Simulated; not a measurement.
Species: Mc. Configuration: [Rn] 5f14 6d10 7s2 7p3 (a chosen configuration; the ground configuration is not known).

All-electron calculation, Dirac Kohn-Sham, PBE, spin-unpolarised, spherical densities, finite nucleus; open shells are shared between the two j in proportion to 2j + 1; Fermi nuclear charge, rms radius 6.1 fm (estimated from 0.836 A^(1/3) + 0.57 fm). Program: a radial shooting solver on a logarithmic mesh with Libxc functionals.

Energy parts (eV):
total: -1387231.04
kinetic: 2045175.41
electron-nucleus: -3901353.16
Hartree: 489167.43
exchange-correlation: -20220.71

Orbitals (lengths in bohr, moments of r in powers of bohr; r(90%) holds 90 % of the orbital's charge):
| orbital | occ. | eigenvalue (eV) | <1/r> | <r> | r(90%) | <r^4> | small-component weight |
|---|---|---|---|---|---|---|---|
| 1s1/2 | 2 | -205892.8 | 199.5 | 0.009320 | 0.0179 | 5.250e-08 | 2.20e-01 |
| 2s1/2 | 2 | -42399.04 | 54.06 | 0.03817 | 0.0620 | 6.154e-06 | 5.49e-02 |
| 2p1/2 | 2 | -41456.94 | 55.28 | 0.02928 | 0.0519 | 3.120e-06 | 5.58e-02 |
| 2p3/2 | 4 | -28808.51 | 29.69 | 0.04324 | 0.0706 | 0.00001039 | 4.11e-02 |
| 3s1/2 | 2 | -11435.34 | 18.75 | 0.1017 | 0.152 | 0.0002238 | 1.93e-02 |
| 3p1/2 | 2 | -10944.22 | 18.94 | 0.09357 | 0.144 | 0.0001777 | 1.95e-02 |
| 3p3/2 | 4 | -7871.790 | 12.14 | 0.1185 | 0.178 | 0.0004215 | 1.51e-02 |
| 3d3/2 | 4 | -7073.846 | 12.04 | 0.1008 | 0.157 | 0.0002518 | 1.50e-02 |
| 3d5/2 | 6 | -6568.006 | 11.10 | 0.1074 | 0.166 | 0.0003113 | 1.41e-02 |
| 4s1/2 | 2 | -3313.696 | 7.931 | 0.2183 | 0.314 | 0.004190 | 7.58e-03 |
| 4p1/2 | 2 | -3066.150 | 7.899 | 0.2133 | 0.310 | 0.003982 | 7.54e-03 |
| 4p3/2 | 4 | -2183.027 | 5.597 | 0.2583 | 0.372 | 0.008321 | 5.85e-03 |
| 4d3/2 | 4 | -1792.473 | 5.429 | 0.2494 | 0.368 | 0.007795 | 5.61e-03 |
| 4d5/2 | 6 | -1654.312 | 5.090 | 0.2611 | 0.384 | 0.009256 | 5.28e-03 |
| 4f5/2 | 6 | -1142.894 | 4.881 | 0.2401 | 0.365 | 0.007403 | 4.92e-03 |
| 4f7/2 | 8 | -1101.887 | 4.755 | 0.2455 | 0.372 | 0.008016 | 4.78e-03 |
| 5s1/2 | 2 | -885.5367 | 3.665 | 0.4301 | 0.605 | 0.05952 | 2.92e-03 |
| 5p1/2 | 2 | -772.2498 | 3.576 | 0.4353 | 0.617 | 0.06395 | 2.82e-03 |
| 5p3/2 | 4 | -514.5978 | 2.686 | 0.5223 | 0.739 | 0.1315 | 2.13e-03 |
| 5d3/2 | 4 | -348.1684 | 2.487 | 0.5488 | 0.789 | 0.1694 | 1.88e-03 |
| 5d5/2 | 6 | -312.4178 | 2.347 | 0.5740 | 0.825 | 0.2024 | 1.75e-03 |
| 5f5/2 | 6 | -114.3663 | 1.997 | 0.6502 | 0.972 | 0.3886 | 1.32e-03 |
| 5f7/2 | 8 | -106.4313 | 1.945 | 0.6654 | 0.996 | 0.4276 | 1.27e-03 |
| 6s1/2 | 2 | -174.1516 | 1.653 | 0.8651 | 1.21 | 0.9659 | 9.10e-04 |
| 6p1/2 | 2 | -131.5088 | 1.547 | 0.9148 | 1.29 | 1.240 | 8.15e-04 |
| 6p3/2 | 4 | -74.1065 | 1.164 | 1.137 | 1.61 | 3.003 | 5.40e-04 |
| 6d3/2 | 4 | -24.2435 | 0.9185 | 1.419 | 2.09 | 8.489 | 3.44e-04 |
| 6d5/2 | 6 | -19.3173 | 0.8516 | 1.521 | 2.26 | 11.53 | 2.99e-04 |
| 7s1/2 | 2 | -18.0853 | 0.6308 | 2.067 | 2.98 | 34.76 | 1.63e-04 |
| 7p1/2 | 1 | -8.5233 | 0.5163 | 2.503 | 3.72 | 84.05 | 1.08e-04 |
| 7p3/2 | 2 | -3.3032 | 0.3469 | 3.633 | 5.54 | 412.2 | 4.68e-05 |

The highest occupied level is 7p3/2 at -3.303 eV. The density falls to 0.001 e/bohr^3 at r = 4.92 bohr. Summed over all electrons, <r^2> = 97.05 bohr^2, which gives a Langevin (diamagnetic) susceptibility term of -76.9 x 10^-6 cm^3/mol.

Cost: the calculation behind this needed 0.26 s of wall time on one thread (processor not recorded).
